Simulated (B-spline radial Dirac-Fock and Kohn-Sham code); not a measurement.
## Ionisation energies of actinium ions, computed and tabulated

The computed values come from a radial finite-basis atomic code: Dirac-Fock (average of configuration) total-energy differences with a finite nucleus, the Breit interaction including its frequency dependence, and self-energy and vacuum-polarisation corrections. Each value is the difference of the configuration-average energies of two neighbouring ions in their tabulated ground configurations. Correlation energy is missing from these numbers. NIST's values refer to the lowest levels; many for high charge states are themselves semi-empirical or theoretical. Where a p, d or f shell is open in either ion the computed value averages over both j values and all terms, while the table refers to the lowest levels; that difference holds spin-orbit splitting (largest in heavy or highly charged ions), term energies where several electrons share open shells, and correlation, and it can reach 10 % or more.

```
  ion           configuration  computed (eV)       NIST (eV)            kind  NIST − computed (eV)
   Ac            [Rn] 6d1 7s2           4.28        5.380235        measured                 +1.10
  Ac⁺                [Rn] 7s2          10.54    11.75 ± 0.03  semi-empirical                 +1.21
 Ac²⁺                [Rn] 7s1          16.60  17.436 ± 0.006  semi-empirical                 +0.84
 Ac³⁺  [Xe] 4f14 5d10 6s2 6p6          46.35      44.8 ± 1.4  semi-empirical                 -1.55
 Ac⁴⁺  [Xe] 4f14 5d10 6s2 6p5          57.77        55 ± 1.9     theoretical                 -2.77
 Ac⁵⁺  [Xe] 4f14 5d10 6s2 6p4          69.65          67 ± 2     theoretical                 -2.65
 Ac⁶⁺  [Xe] 4f14 5d10 6s2 6p3          81.95          79 ± 2     theoretical                 -2.95
 Ac⁷⁺  [Xe] 4f14 5d10 6s2 6p2          94.65      98.9 ± 2.1     theoretical                 +4.25
 Ac⁸⁺  [Xe] 4f14 5d10 6s2 6p1          107.7     113.9 ± 2.2     theoretical                 +6.18
 Ac⁹⁺      [Xe] 4f14 5d10 6s2          144.0     143.9 ± 2.2     theoretical                 -0.09
Ac¹⁰⁺      [Xe] 4f14 5d10 6s1          160.1     161.1 ± 2.4     theoretical                 +0.99
Ac¹¹⁺          [Xe] 4f14 5d10          235.6       233 ± 2.5     theoretical                 -2.56
Ac¹²⁺           [Xe] 4f14 5d9          259.2         255 ± 3     theoretical                 -4.22
Ac¹³⁺           [Xe] 4f14 5d8          283.4         279 ± 3     theoretical                 -4.38
```

Question: Where in this range is the largest relative jump, and why?

Answer: From Ac²⁺ (16.60 eV) to Ac³⁺ (46.35 eV), a factor of 2.79. The configuration goes from [Rn] 7s1 to [Xe] 4f14 5d10 6s2 6p6, so the next electron comes out of a deeper subshell.
